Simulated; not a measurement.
Reactions of `[BH2][Zn][CH2]C`.

Calculated with an electronic-structure code (gas phase, PBE0-D4/def2-TZVP geometries, no zero-point term in ΔE). CBS: MP2 limit from def2 TZ/QZ plus the TZ coupled-cluster correction, frozen cores. This one scheme is used for every species. Functionals use def2-TZVPP. For Se outer-core shells are correlated without core-valence functions, which leaves a few kJ/mol of doubt a bond. Scalar relativity is left out up to krypton. One conformer a species, not always the lowest.

```json
{"reaction": "`[BH2][Zn][CH2]C` + `CC[NH][AlH2]` → `B[NH][AlH2]` + diethylzinc", "CCSD(T)/CBS(def2) (eV)": "-2.05"}
{"reaction": "`[BH2][Zn][CH2]C` + HCl → `C[CH2][Zn][Cl]` + BH₃", "CCSD(T)/CBS(def2) (eV)": "-1.81"}
{"reaction": "`[BH2][Zn][CH2]C` → `B[CH2][Zn][CH3]`", "CCSD(T)/CBS(def2) (eV)": "-1.36"}
{"reaction": "`[BH2][Zn][CH2]C` + H₂O → `[BH2][Zn][OH]` + ethane", "CCSD(T)/CBS(def2) (eV)": "?"}
{"reaction": "`[BH2][Zn][CH2]C` + `C#CC` → `C[CH2][ZnH]` + `BC#CC`", "CCSD(T)/CBS(def2) (eV)": "-0.86"}
{"reaction": "`[BH2][Zn][CH2]C` + CH₄ → `C[CH2][Zn][CH3]` + BH₃", "CCSD(T)/CBS(def2) (eV)": "?"}
{"reaction": "`[BH2][Zn][CH2]C` + `F[SiH2][SeH]` → `B[Se][SiH2]F` + `C[CH2][ZnH]`", "CCSD(T)/CBS(def2) (eV)": "-1.16"}
{"reaction": "`[BH2][Zn][CH2]C` + orthosilicic acid → `BO[Si](O)(O)O` + `C[CH2][ZnH]`", "CCSD(T)/CBS(def2) (eV)": "-1.59"}
{"reaction": "`[BH2][Zn][CH2]C` + NH₃ → `C[CH2][Zn][NH2]` + BH₃", "CCSD(T)/CBS(def2) (eV)": "-0.44"}
{"reaction": "`[BH2][Zn][CH2]C` + `C[SiH](F)CF` → `C[CH2][Zn][F]` + `BC[SiH](C)F`", "CCSD(T)/CBS(def2) (eV)": "?"}
```

Question: Fill in the missing values. (Best estimate.)

Answer: The calculation gave: `[BH2][Zn][CH2]C` + H₂O → `[BH2][Zn][OH]` + ethane: -0.95 eV; `[BH2][Zn][CH2]C` + CH₄ → `C[CH2][Zn][CH3]` + BH₃: -0.02 eV; `[BH2][Zn][CH2]C` + `C[SiH](F)CF` → `C[CH2][Zn][F]` + `BC[SiH](C)F`: -2.72 eV.

Largest T1 diagnostic: 0.017, for `[BH2][Zn][OH]`.

Wall-clock times of runs on species here (2 to 15 atoms): PBE0-D4/def2-TZVPP single point (25 runs), 0.2 to 11 s each on 2 to 4 threads, plus one NVIDIA H100 GPU for one of the runs; PBE0-D4/def2-TZVP vibrational analysis (20 runs), 0.8 s to 4.1 min each on 2 to 4 threads, plus one NVIDIA H100 GPU for 2 of the runs. They ran on various AMD EPYC, Arm Neoverse and Intel Xeon processors (where recorded). Some hosts and some GPUs were shared, and the program was a development build.
